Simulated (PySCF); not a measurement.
CHO, SMILES [C][OH+] (connectivity only; charge and spin as stated), charge +1, multiplicity 1. Heavy atoms are numbered as in [OH+:2][C:3]. Hydrogens are named by the atom that carries them.

Geometry: PBE0-D3(BJ)/def2-TZVPD.

Method: PBE/def2-TZVPD in PySCF.

Atomic charges (e), one atom of each kind:

```
atom       IAO  meta-Löwdin
-------  -----  -----------
H on O2   0.52         0.49
O2 (OH)  -0.08        -0.01
C3        0.56         0.52
```
